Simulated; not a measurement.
Results of a calculation; reference values are marked as such.
Isoelectronic series with 66 electrons, each ion in its NIST ground configuration. Level of theory: scalar-relativistic Kohn-Sham, LDA (Slater exchange, Perdew-Wang correlation), spin-polarised, spherical densities, finite nucleus; open shells are filled with parallel spins first (spin-orbit coupling, left out, can overturn this in heavy ions); Fermi nuclear charge, rms radius of each element as measured or else 0.836 A^(1/3) + 0.57 fm (a radial shooting solver on a logarithmic mesh with Libxc functionals). Total energies (hartree) and orbital eigenvalues (eV):

Pt12+: configuration [Kr] 4d10 4f14 5s2 5p4; E (hartree) -18355.8507; 5p down -257.1461; 5p up -259.7844
Bi17+: configuration [Kr] 4d10 4f14 5s2 5p4; E (hartree) -21413.1549; 5p down -417.3797; 5p up -420.5266
Ra22+: configuration [Kr] 4d10 4f14 5s2 5p4; E (hartree) -24766.4714; 5p down -609.3049; 5p up -612.9383
Np27+: configuration [Kr] 4d10 4f14 5s2 5p4; E (hartree) -28435.0329; 5p down -832.7409; 5p up -836.8501
Cf32+: configuration [Kr] 4d10 4f14 5s2 5p4; E (hartree) -32440.8671; 5p down -1087.882; 5p up -1092.463
Lr37+: configuration [Kr] 4d10 4f14 5s2 5p4; E (hartree) -36812.4470; 5p down -1375.136; 5p up -1380.190

Time and hardware: 6 timed runs behind this took 0.32 to 0.34 s of wall time each (median 0.33 s), on one thread (processor not recorded).
